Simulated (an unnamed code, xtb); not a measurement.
**C8H7P: 4 structures ranked**

4 gas-phase structures of C8H7P, from a drawn sample of its isomers (lower ones may exist). Each was relaxed with GFN2-xTB:

A. `C1=CC=C2PC=CC2=C1`, a singlet
B. `Cc1ccccc1C#P`, a singlet
C. `Cc1ccc(C#P)cc1`, a singlet
D. `P#CCc1ccccc1`, a singlet

Q: Which do you expect lowest at r2SCAN-D4/def2-SVP, and how would the others follow?

A: Calculated order at r2SCAN-D4/def2-SVP: A (0.000), B (0.624), C (0.662), D (1.020) eV. Less than 1 kcal/mol parts B and C, so the order within that pair means little.

Energies above the lowest of each column, in eV; the last columns are at PBE-D3(BJ)/def2-SVP geometries and were run for some of them only (a dash: not run or not comparable):

```csv
structure,GFN2-xTB,HF/STO-3G,r2SCAN-D4/def2-SVP,PBE-D3(BJ)/def2-SVP,CCSD(T)/def2-SVP + ΔMP2/def2-TZVPP
A,0.000,0.000,0.000,0.000,0.000
B,0.815,1.709,0.624,0.667,0.517
C,0.828,1.696,0.662,0.706,0.553
D,1.170,2.067,1.020,–,–
```

Every level run on A puts it lowest or level with the lowest. Flexible structures stand in one conformer each, not always the lowest. Frequencies (GFN2-xTB) were run for A, B, C alone. The ΔMP2 step shifts differences by up to 0.197 eV, which makes them less sure. ΔMP2 is the change of the MP2 energy from the smaller to the larger basis.

Over these structures GFN2-xTB departs from r2SCAN-D4/def2-SVP by 0.063 eV on average once a common shift is removed. The r2SCAN-D4/def2-SVP energy: about 2.6 s on a shared host (unnamed code).

Hardware for the timed runs behind this: 4 threads of Arm Neoverse V2. The machines were shared, and the unnamed code was a development build.
